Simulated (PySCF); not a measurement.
C₃H₄BCl. Atoms are numbered in the order given.

```xyz
9

B      0.2446    -0.1485     0.2073
C     -1.0494    -0.9004    -0.0826
C     -2.0752    -1.5207    -0.2981
H     -2.9843    -2.0616    -0.4933
Cl     0.4151     1.4641    -0.4860
C      1.3988    -0.7753     1.0488
H      2.1662    -0.0517     1.3540
H      1.8850    -1.5480     0.4247
H      1.0083    -1.3069     1.9307
```
Charge 0, spin multiplicity 1.

Geometry optimised at PBE0-D3(BJ)/def2-SVP. The structure was generated by enumeration, and PubChem lists no compound with its InChIKey, so it may never have been made.

These are PySCF with HF/def2-TZVP values and carry that method's errors.

ESP charges are fitted to the potential on shells at 1.4 to 2.0 van der Waals radii. Atomic charges (e):

```tsv
atom	ESP fit	meta-Löwdin	Mulliken	IAO
B1	0.63	0.29	?	0.35
C2	-0.25	-0.15	?	-0.18
C3	-0.31	-0.13	-0.19	-0.16
H4	0.32	0.18	0.21	0.21
Cl5	-0.22	-0.12	?	-0.12
C6	-0.69	-0.42	-0.40	-0.54
H7	0.16	0.11	0.13	0.14
H8	0.18	0.13	0.13	0.15
H9	0.19	0.12	0.13	0.15
```

Some entries are withheld; supply them. (Estimate from the structure and the level; the computed values follow.)


- B1, Mulliken: 0.29
- C2, Mulliken: -0.15
- Cl5, Mulliken: -0.16

Computed Mayer and Wiberg (Löwdin basis) orders of the bonds:
```tsv
bond	Mayer	Wiberg
B1–C2	1.06	1.24
C2–C3	2.87	2.87
C3–H4	0.93	0.92
B1–Cl5	1.31	2.06
B1–C6	1.05	1.34
C6–H7	0.97	0.87
C6–H8	0.94	0.84
C6–H9	0.96	0.86
```
